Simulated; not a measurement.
Reactions of CH8N2OSi, SMILES `CO[SiH](N)N`.

Gas-phase electronic energies from the program, PBE0-D4/def2-TZVP geometries. CCSD(T)/CBS is the MP2 limit (def2-TZVPP, def2-QZVPP) plus CCSD(T) − MP2 in def2-TZVPP, frozen cores. This one scheme is used for every species. DFT in def2-TZVPP. Open shells (•) are unrestricted, without spin–orbit coupling. def2 core potentials past Kr. For W outer-core shells are correlated without core-valence functions, which leaves a few kJ/mol of doubt a bond. One conformer a species, not always the lowest.

```tsv
reaction	CCSD(T)/CBS(def2) (kJ/mol)
`CO[SiH](N)N` → `NC(O)N[SiH3]`	?
`CO[SiH](N)N` + CH₃NH₂ → `CN[SiH](N)N` + CH₃OH	?
`CO[SiH](N)N` + `[SiH]S` → `CS[SiH]` + `N[SiH](N)O`	-52
`CO[SiH](N)N` → `C[O]`• + `N[SiH]N`•	533
`CO[SiH](N)N` → `[CH2]` (triplet) + `N[SiH](N)O`	378
`CO[SiH](N)N` + H–F → `CO[SiH](N)F` + NH₃	-90
`CO[SiH](N)N` + H₂ → `N[SiH2]N` + CH₃OH	?
`CO[SiH](N)N` + HCl → `CO[SiH](N)Cl` + NH₃	-43
`CO[SiH](N)N` + `[NH2][W](=[S])(=[S])[Cl]` → `N[SiH](N)Cl` + `C[O][W]([NH2])(=[S])=[S]`	23
```

Question: Fill in the missing values. (Best estimate.)

Answer: the program gave: `CO[SiH](N)N` → `NC(O)N[SiH3]`: +261.1 kJ/mol; `CO[SiH](N)N` + CH₃NH₂ → `CN[SiH](N)N` + CH₃OH: +48.4 kJ/mol; `CO[SiH](N)N` + H₂ → `N[SiH2]N` + CH₃OH: +100.8 kJ/mol.

Largest T1 diagnostic: 0.022, for `[NH2][W](=[S])(=[S])[Cl]`.

Wall times of runs on species here (2 to 14 atoms): PBE0-D4/def2-TZVPP single point (21 runs), 0.05 to 15 s each on 2 to 8 threads, plus one NVIDIA H100 GPU for one of the runs; PBE0-D4/def2-TZVP vibrational analysis (19 runs), 0.15 s to 3.5 min each on 2 to 8 threads. They ran on various AMD EPYC and Arm Neoverse processors (where recorded). Some hosts and some GPUs were shared with other jobs. The program was a development build.
